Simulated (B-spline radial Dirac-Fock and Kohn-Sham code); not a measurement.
Form factor and incoherent scattering function of Mt¹⁰¹⁺

System: the Mt¹⁰¹⁺ ion in the configuration [He] 2s2 2p4 (predicted ground configuration).

Method: configuration-average Dirac-Fock orbitals. Computed with a radial atomic solver. f₀ is the Fourier transform of the spherical electron density, S the Waller-Hartree incoherent function, and s = sin θ/λ.

```
s (Å⁻¹)     f₀      S
      0  8.000  0.000
   0.07  8.000  0.001
   0.09  7.999  0.001
    0.1  7.999  0.001
   0.13  7.998  0.002
   0.16  7.998  0.003
   0.19  7.997  0.005
   0.23  7.995  0.007
   0.28  7.993  0.010
   0.35  7.988  0.015
   0.43  7.982  0.023
   0.52  7.974  0.034
   0.64  7.961  0.051
   0.78  7.943  0.075
   0.95  7.915  0.111
   1.16  7.874  0.165
   1.42  7.812  0.246
   1.74  7.720  0.364
   2.13  7.586  0.535
    2.6  7.396  0.776
   3.18  7.122  1.114
   3.88  6.747  1.566
   4.75  6.235  2.161
```

f₀ starts at the number of electrons, 8. The sum of ⟨r²⟩ over the electrons is 0.01288 bohr².
